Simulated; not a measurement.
Results of a calculation; reference values are marked as such.
Question: Species: Hs I. Configuration: [Rn] 5f14 6d8 (not the ground configuration). Level of theory: Dirac Kohn-Sham, PBEsol, spin-unpolarised, spherical densities, finite nucleus; open shells fill j = l - 1/2 first; Fermi nuclear charge, rms radius 5.97 fm (estimated from 0.836 A^(1/3) + 0.57 fm) (a radial shooting solver on a logarithmic mesh with Libxc functionals). Some entries of the table are withheld. Estimate them.

orbital  occ.  eigenvalue (eV)  <r^2> (bohr^2)  <1/r> (bohr^-1)
1s1/2       2        -173417.5       0.0001602            169.8
2s1/2       2        -34609.11        0.002290            44.89
2p1/2       2        -33663.37        0.001498            45.28
2p3/2       4        -24836.00        0.002647            27.52
3s1/2       2        -9167.364         0.01504            15.88
3p1/2       2        -8709.608         0.01320            15.89
3p3/2       4        -6593.601         0.01917            11.16
3d3/2       4        -5874.082         0.01409            11.06
3d5/2       6        -5495.880         0.01562            10.30
4s1/2       2        -2554.478         0.06785            6.782
4p1/2       2              (1)         0.06610              (2)
4p3/2       4              (3)         0.09059              (4)
4d3/2       4        -1393.886         0.08661            4.917
4d5/2       6        -1294.301         0.09373            4.646
4f5/2       6        -839.3095         0.08152            4.427
4f7/2       8        -810.4751         0.08468            4.326
5s1/2       2        -630.3692          0.2668            3.120
5p1/2       2        -533.8646          0.2788            3.015
5p3/2       4        -368.9666          0.3809            2.388
5d3/2       4        -228.0988          0.4395            2.178
5d5/2       6        -204.3006          0.4778            2.066
6s1/2       2        -100.9980           1.184            1.344
6p1/2       2         -68.6265           1.398            1.226
5f5/2       6              (5)          0.7435            1.647
6p3/2       4         -38.4508           2.130           0.9493
5f7/2       8              (6)          0.7850            1.602
6d3/2       4          -4.8023           5.198           0.6317
6d5/2       4          -3.0805           6.638           0.5673

Answer: 
(1) 4p1/2 eigenvalue (eV): -2333.492
(2) 4p1/2 <1/r> (bohr^-1): 6.698
(3) 4p3/2 eigenvalue (eV): -1739.670
(4) 4p3/2 <1/r> (bohr^-1): 5.084
(5) 5f5/2 eigenvalue (eV): -41.9532
(6) 5f7/2 eigenvalue (eV): -37.4667

Timing: the calculation behind this needed 0.23 s on one thread (processor not recorded).
